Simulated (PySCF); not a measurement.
Spinor energies of Ac⁷⁴⁺ (actinium, charge +74)

Start: [Ne] 3s2 3p3; 3p1/2 filled at m_j = -1/2, +1/2; 3p3/2 filled at m_j = +3/2. Calculated with PySCF 2.14 in an even-tempered Gaussian basis (17 s from 28 bohr⁻², ratio 2.4; 15 p from 37 bohr⁻², ratio 2.4; 4 d from 120 bohr⁻², ratio 2.6; 4 f from 190 bohr⁻², ratio 2.6): generalised Hartree-Fock with the X2C-1e Hamiltonian and a Gaussian nucleus; one run each with spin-orbit coupling (SO) switched off, then screened by Boettger's factors.

```tsv
spinor shell	electrons	ε, spin-free (eV)	ε, screened SO (eV)	weight of nominal j (screened SO)	rms radius, screened SO (bohr)
1s1/2	2	-114170.5	-114087.9	1.000	0.0161
2s1/2	2	-26460.0	-26428.3	1.000	0.0642
2p1/2	2	-23315.0	-25747.3	1.000	0.0538
3s1/2	2	-10590.7	-10579.1	1.000	0.155
3p1/2	2	-9716.8	-10335.3	1.000	0.146
3p3/2	1	-9716.8	-9450.1	1.000	0.161
```

(1) Where does 2p3/2 lie, and what is the 2p spin-orbit splitting (screened SO)?

```
   quantity     spin-free   screened SO
E (hartree)  -18659.19879  -18748.69018
        M_J           3/2           3/2
       ⟨J²⟩         3.750         3.750
       ⟨L²⟩         0.000         2.681
       ⟨S²⟩         3.750         1.505
```

Each row is a mean over spinors that exchange with the open shell spreads, by up to 36.813 eV (3s1/2).

Breit and QED terms are absent; they matter most for the inner s and p1/2 levels.

Densities and radii are taken from the X2C orbitals without a picture-change correction, which distorts them close to the nucleus.

Without spin-orbit coupling the j labels of p, d and f shells carry no meaning; the spin-free column gives the mean over the occupied spinors of each nl shell.

## Answers

(1) At -22408.5 eV, 3338.8 eV above 2p1/2.

Time and hardware: of two timed runs behind this, the shorter took 4 s of wall time and the longer 8.6 s, on one thread of Arm Neoverse V1. The hosts were shared with other jobs, which can slow a run. Work shared with other runs, such as the integrals, isn't counted.
